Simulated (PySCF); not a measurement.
B(H)3(PH3) cation (BH6P), SMILES B.P (of its parts, which are bonded in the computed structure), charge +1, multiplicity 2.

Geometry: B3LYP-D3(BJ)/def2-TZVP. The geometry has at least one imaginary mode, so it is a saddle point at that level. The multiplicity is an assumed one; other spin states were not compared. The isomer is the one that the SMILES or the coordinates give; other isomers of the formula were not compared.

Method: TDA-PBE/def2-SVPD in PySCF.

Vertical excitations. Isolated molecule, no solvent.

```json
[
 {"state": "root 1", "energy (eV)": "3.46", "λ (nm)": "359", "f": "0.012", "main pairs": "β HOMO→LUMO 98 %"},
 {"state": "root 2", "energy (eV)": "3.87", "λ (nm)": "320", "f": "0.010", "main pairs": "β HOMO−1→LUMO 97 %"},
 {"state": "root 3", "energy (eV)": "5.35", "λ (nm)": "232", "f": "0.018", "main pairs": "β HOMO−2→LUMO 98 %"},
 {"state": "root 4", "energy (eV)": "5.42", "λ (nm)": "229", "f": "0.006", "main pairs": "β HOMO−3→LUMO 99 %"},
 {"state": "root 5", "energy (eV)": "6.51", "λ (nm)": "190", "f": "0.046", "main pairs": "α HOMO→LUMO 95 %"},
 {"state": "root 6", "energy (eV)": "6.88", "λ (nm)": "180", "f": "0.005", "main pairs": "α HOMO→LUMO+1 98 %"},
 {"state": "root 7", "energy (eV)": "7.20", "λ (nm)": "172", "f": "0.004", "main pairs": "α HOMO→LUMO+2 98 %"},
 {"state": "root 8", "energy (eV)": "7.39", "λ (nm)": "168", "f": "0.022", "main pairs": "α HOMO→LUMO+3 95 %"},
 {"state": "root 9", "energy (eV)": "7.63", "λ (nm)": "162", "f": "0.035", "main pairs": "α HOMO→LUMO+4 22 %, β HOMO−4→LUMO 64 %"},
 {"state": "root 10", "energy (eV)": "8.24", "λ (nm)": "150", "f": "0.014", "main pairs": "α HOMO→LUMO+4 64 %, α HOMO−2→LUMO 10 %, β HOMO−4→LUMO 14 %, β HOMO→LUMO+2 8 %"}
]
```
Unrestricted roots are not spin-pure.
